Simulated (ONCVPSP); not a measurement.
# radium (Ra): ONCV pseudisation with LDA (Perdew-Zunger), fully relativistic reference atom.

radium (Ra), optimised norm-conserving Vanderbilt (ONCV), made with ONCVPSP 4.0.1 (LDA (Perdew-Zunger), fully relativistic). Core [Xe] 4f14 5d10, reference 6s2 6p6 7s1 (charge +1). Waves: 6s+7s: rc 3.05 bohr, ncon 4, nbas 8, qcut 5.1 1/bohr, 2 projectors; 6p: rc 2.10 bohr, ncon 5, nbas 9, qcut 4.6 1/bohr, 1 projector; d scattering state at 0.05 Ha: rc 2.55 bohr, ncon 4, nbas 7, qcut 4.1 1/bohr, 1 projector; f scattering state at 0.05 Ha: rc 3.25 bohr, ncon 3, nbas 6, qcut 3.8 1/bohr, 2 projectors, debl 0.8 Ha. Local part: polynomial inside 2.05 bohr (lpopt 4, dvloc0 3 Ha). Core correction: Teter function, fcfact 6, rcfact 1.45.

Open shells are filled in proportion to 2j + 1.

In the f channel the program set the typed energies aside and used -0.088, 0.712 Ha (j = l + 1/2; the other j can differ).

All-electron outer shells of the reference configuration (LDA (Perdew-Zunger), scalar-relativistic, ld1.x):

```csv
shell,level (eV),outermost node (bohr),outermost maximum (bohr)
6s,-40.93,0.86,1.51
6p,-22.37,0.98,1.82
7s,-7.96,1.98,3.80
```

(1) Estimate the cutoffs (Ha) at which the residual kinetic energy of the hardest occupied pseudo-wave falls to 1 and 0.1 mHa per electron.

(2) Does the potential have ghost states?

(3) Which valence shell sets the plane-wave cutoff?

(4) Tests: 6s2 6p6 7s2; 6s2 6p6 7s0; 6s2 6p6 7s1.5; 6s2 6p6 7s1 7p1. Which has the largest error in its energy relative to the reference configuration, and how large is it?

Answers

(1) 12 Ha and 51 Ha.

(2) No bound ghost flagged; GHOST(+) flagged for p3/2 at 11.1 eV.

(3) 6p: 12 Ha for 1 mHa per electron, against 7 Ha for 6s.

(4) 6s2 6p6 7s1 7p1, with +40 meV (all-electron minus pseudo) on -3.24 eV.

The ONCVPSP run behind this needed 11 s of wall time on one thread (processor not recorded).
